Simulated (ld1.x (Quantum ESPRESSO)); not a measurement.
Values are calculated unless marked as measured or tabulated.
**Pseudopotentials across the periodic table**

Generated with ld1.x 7.5 (TM, RRKJ, ultrasoft, PAW), atompaw 4.2 or ONCVPSP 4.0.1. The cutoff is in Ry: for ld1.x and atompaw files where the sum of valence levels is converged to 10 mRy in a Bessel basis, for ONCV files where the hardest occupied wave has 1 mHa per electron of residual kinetic energy. The error is the largest all-electron minus pseudo excitation energy over each file’s own test configurations (ionisations up to +4, promotions, holes and added fractions of an electron), all of which were solved. The labels leave out finer settings (local radius, basis sizes, second energies), which also bear on the numbers. Spin-polarised tests are not counted. The rows are a selection from randomly drawn settings: files with unsolved tests, undetermined cutoffs or missed reference levels are left out.

```csv
element,potential,cutoff (Ry),largest error (meV),bound ghosts
Sc,"TM semilocal, LDA (PZ), scalar-relativistic, rc 2.85/2.55/2.50 (spd), local p, core correction yes, reference 3d1 4s0 4p0",35,-84,none
V,"TM semilocal, LDA (PZ), scalar-relativistic, rc 2.80/3.15/1.40 (spd), local p, core correction yes, reference 3d3 4s1 4p1",100,-294,none
Zn,"RRKJ, PW91, scalar-relativistic, rc 0.74/0.88/1.24 (spd), local s, core correction yes, reference 3s2 3p6 3d9 4s0 4p0",260,+305,none
Br,"TM semilocal, PBEsol, scalar-relativistic, rc 1.30/1.80 (sp), local s, core correction yes, reference 4s2 4p4",45,-72,none
Au,"TM, PBE, scalar-relativistic, rc 2.30/3.05/2.30 (spd), local smoothed, core correction no, reference 5d10 6s1 6p0",40,-326,none
Np,"TM, PBE, scalar-relativistic, rc 2.00/2.75/2.40/1.42 (spdf), local s, core correction no, reference 5f4 6s2 6p6 6d1 7s0 7p0",110,+1440,none
```

Fill in the row for Bi: TM, PBEsol, scalar-relativistic, rc 1.95/2.30/1.15 (spd), local s, core correction yes, reference 5d10 6s1.5 6p3.5.

cutoff 90 Ry, largest error -222 meV, bound ghosts: none.

Fill in the row for Ga: ultrasoft, PBEsol, scalar-relativistic, rc 1.66/2.80 (sp), local smoothed, core correction yes, reference 4s2 4p0.75.

cutoff 12 Ry, largest error -186 meV, bound ghosts: none.

Run times: 8 timed runs behind this needed 1.4 to 2.7 s of wall time each (median 1.9 s), on one thread (processor not recorded).
